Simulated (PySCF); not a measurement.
**What settings do to a single point of [OsO2F3]+**

The sound run of [OsO2F3]+ (singlet) uses PySCF 2.14.0, RKS PBE0, Os def2-SVP with ECP60, O def2-SVP, F def2-SVP; non-relativistic Hamiltonian with scalar-relativistic core potentials where named; density fitting; no spin-orbit coupling, grid (50, 194), threshold 1e-8 Eh and 55 cycles, at the relaxed geometry:

```xyz
6

Os    0.0616    0.0000    0.0487
O     0.2063    0.0000    1.6957
O     1.5825    0.0000   -0.5998
F    -0.1884    1.7953   -0.0984
F    -1.5096    0.0000   -0.8851
F    -0.1884   -1.7953   -0.0984
```

There Os1 has a Mulliken charge of 1.73 e and the dipole about the centre of mass is 1.16 D. Each run below changes one thing and starts from free metal ions and neutral atoms unless it says otherwise; with 55 cycles, smearing, a level shift and second-order steps follow where DIIS fails, and their cycles count. Energy shifts count from the sound run.

```tsv
change	outcome	cycles	energy shift (eV)	largest force component (eV/Å)	charge on Os1 (e)	dipole about the centre of mass (D)
all coordinates × 1.05	converged	12	0.84	4.63	1.67	1.40
grid (99, 590)	converged	12	-0.0011	0.05	1.73	1.16
threshold 0.0001	converged	7	0.0032	0.06	1.73	1.14
```

(1) One further run converged with energy shift (eV) 17.48, largest force component (eV/Å) 22.93, charge on Os1 (e) 1.11, dipole about the centre of mass (D) 2.21. Which change was it?
A. start from a density of up to 30 smeared cycles (not counted)
B. spin (2S) set to 8, limit 95 cycles
C. charge changed by +1, spin kept, limit 57 cycles

(2) And the other changes listed?

Unsound on purpose, so not properties of the compound: spin (2S) set to 8, limit 95 cycles.

Forces carry noise of the integration grid, about 0.01 to 0.03 eV/Å.

Results:

(1) B.

(2) 
| change | outcome | cycles | energy shift (eV) | largest force component (eV/Å) | charge on Os1 (e) | dipole about the centre of mass (D) |
| --- | --- | --- | --- | --- | --- | --- |
| start from a density of up to 30 smeared cycles (not counted) | converged | 8 | 0.0000 | 0.02 | 1.73 | 1.16 |
| charge changed by +1, spin kept, limit 57 cycles | refused | – | – | – | – | – |

Timing: 7 of the runs behind this (PySCF; inputs of 6 atoms) took 3.3 to 47 s of wall time each (median 7.8 s), on 2 threads of Arm Neoverse V1. The hosts were shared with other jobs.
